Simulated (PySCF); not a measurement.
# Telling isomers of C$_{6}$H$_{9}$NO apart by NMR

Computational details: shielding tensors at PBE0/pcSseg-1 (GIAO), GFN2-xTB geometry, in PySCF 2.14 (a single conformation, rapidly exchanging positions averaged, non-relativistic, in vacuum).

δ = σ(ref) − σ, references computed at the same level: ¹H (σ = 31.72 ppm) and ¹³C (σ = 186.93 ppm) against TMS. Where no couplings were computed, multiplicities follow the n + 1 count of equivalent neighbours, and m marks all less simple cases (inequivalent or close neighbours, rings, F or P nearby). Shifts are as computed. Against solution values, carbons near 30 ppm lie about +3 ppm off and those near 130 ppm about +5 ppm. Of 1211 compounds with measured shifts, 218 miss one by over three times the rms of a fit or turn the order of signals round; such compounds aren't used in these exercises. OH and NH positions are gas-phase values without hydrogen bonding to other molecules.

(1) Tabulate the signals of `N#C[C@H]1CCCOC1`, `[H]/N=C\[C@H]1CC=COC1` and their relative energies.

(2) What is the quickest way to tell N#C[C@H]1CCCOC1 from [H]/N=C\[C@H]1CC=COC1?

Results:

(1) 
| SMILES | carbon types | δC | δH | E rel. (kcal/mol) |
| --- | --- | --- | --- | --- |
| N#C[C@H]1CCCOC1 | 1×C 1×CH 4×CH2 | 124.5, 73.5, 71.3, 32.4, 28.9, 27.6 | 4.33 (m, 1H), 4.12 (m, 1H), 3.44 (m, 1H), 3.39 (m, 1H), 2.34 (m, 1H), 2.22 (m, 1H), 1.56 (m, 1H), 1.55 (m, 1H), 1.40 (m, 1H) | 0.0 |
| [H]/N=C\[C@H]1CC=COC1 | 4×CH 2×CH2 | 177.8, 152.9, 102.7, 69.9, 49.3, 26.7 | 10.55 (br s, 1H), 8.24 (d, 1H), 6.71 (d, 1H), 4.86 (m, 1H), 4.38 (m, 1H), 4.12 (m, 1H), 2.56 (m, 1H), 2.00 (m, 1H), 1.72 (m, 1H) | 17.4 |

Energies are electronic energies at PBE0/pcSseg-1 on these geometries, without zero-point or thermal terms, each for the one conformer computed, which needn't be the lowest.

(2) Both give the same number of carbon signals, but DEPT or the intensities differ. The first has a nitrile carbon (C) at 124.5 ppm, the second a C=N carbon (CH) at 177.8 ppm. In the proton spectra the most deshielded non-exchanging signals are 4.33 (m, 1H) and 8.24 (d, 1H).

Of two timed runs behind this (PBE0/pcSseg-1 NMR shielding; inputs of 17 atoms), the shorter took 46 s of wall time and the longer 83 s, on one thread of Intel Xeon at 2.5 GHz (where recorded). Some hosts were shared with other jobs, which can slow a run.
